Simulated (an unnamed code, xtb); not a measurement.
## Ligand exchange: CH2N2 + C2H10OSi3 → HOCN + C2H11NSi3

Species: CH2N2 (cyanamide) `N#CN`, singlet; C2H10OSi3 `C=C[Si](O)([SiH3])[SiH3]`, singlet; HOCN (cyanic acid) `N#CO`, singlet; C2H11NSi3 `C=C[Si](N)([SiH3])[SiH3]`, singlet. The partners trade NH2 for OH: C–NH2 and Si–OH bonds give way to C–OH and Si–NH2.

Shapes, held fixed at every level: PBE0-D4/def2-TZVP. Flexible molecules stand in one conformer, not always the lowest. Programs: unnamed code, xtb 6.7.1. Electronic energies: no zero-point or thermal term.

(1) Estimate ΔE of this reaction.

Results:

(1) The highest level, CCSD(T)/CBS estimate, gives ΔE = +81.3 kJ/mol; the levels span +76.9 to +84.8. The column of differences is taken from that level and isn't an error. No measured value is set beside it here. The CBS estimate extrapolates MP2 from def2-TZVPP and def2-QZVPP and adds CCSD(T) − MP2 in the triple-zeta set, cores frozen.

```json
{"level": "GFN2-xTB", "kind": "semi-empirical", "ΔE (kJ/mol)": "+83.8", "less CCSD(T)/CBS estimate": "+2.5"}
{"level": "SPW92/def2-TZVPP", "kind": "LDA", "ΔE (kJ/mol)": "+76.9", "less CCSD(T)/CBS estimate": "-4.4"}
{"level": "r2SCAN-D4/def2-TZVPP", "kind": "meta-GGA", "ΔE (kJ/mol)": "+81.6", "less CCSD(T)/CBS estimate": "+0.3"}
{"level": "B3LYP-D4/def2-TZVPP", "kind": "global hybrid", "ΔE (kJ/mol)": "+82.0", "less CCSD(T)/CBS estimate": "+0.7"}
{"level": "BHLYP-D4/def2-TZVPP", "kind": "global hybrid", "ΔE (kJ/mol)": "+84.8", "less CCSD(T)/CBS estimate": "+3.5"}
{"level": "r2SCAN0-D4/def2-TZVPP", "kind": "global hybrid", "ΔE (kJ/mol)": "+82.2", "less CCSD(T)/CBS estimate": "+0.9"}
{"level": "wB97X-V/def2-TZVPP", "kind": "range-separated hybrid", "ΔE (kJ/mol)": "+81.0", "less CCSD(T)/CBS estimate": "-0.3"}
{"level": "B2PLYP/def2-TZVPP", "kind": "double hybrid", "ΔE (kJ/mol)": "+84.3", "less CCSD(T)/CBS estimate": "+3.0"}
{"level": "CCSD(T)/CBS estimate", "kind": "coupled cluster or CI", "ΔE (kJ/mol)": "+81.3", "less CCSD(T)/CBS estimate": "0.0"}
```

Run times: PBE0-D4/def2-TZVP vibrational analysis in the unnamed code (3 runs, 4 to 16 atoms), 12 s to 2.3 min each on 2 to 4 threads, plus one NVIDIA H100 GPU for one of the runs. The times give a sense of scale. Some hosts and some GPUs were shared, so the times are rough. The unnamed code was a development build.
